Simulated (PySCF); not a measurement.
Removal energies of Bh⁸⁹⁺ from EOM-IP-GCCSD

Reference: closed-shell Bh⁸⁹⁺, [Ar]; one electron is removed. Calculated with PySCF 2.14, two-component X2C-1e with screened spin-orbit coupling, an uncontracted even-tempered set (16 s from 14 bohr⁻², ratio 2.6; 15 p from 19 bohr⁻², ratio 2.6; 5 d from 19 bohr⁻², ratio 2.8; 3 f from 280 bohr⁻², ratio 2.8); frozen [Ne]; the 56 highest virtual spinors dropped; of the others 54 kept and the rest restored at second order. No Breit or QED terms. Binding energies in eV.

```tsv
level	Koopmans	second order	EOM-CCSD
3s1/2	16607.8	16591.2	16566.7
3p1/2	16211.9	16210.3	16210.1
3p3/2	13920.3	13922.0	13922.3
```

One-hole weights below 0.9, a sign of mixing with satellites: 3s1/2 (0.67).

For comparison, the ionisation energy of Bh⁸⁹⁺ is 13900 ± 300 eV (theoretical estimate listed by NIST; NIST Atomic Spectra Database, ionization energies).
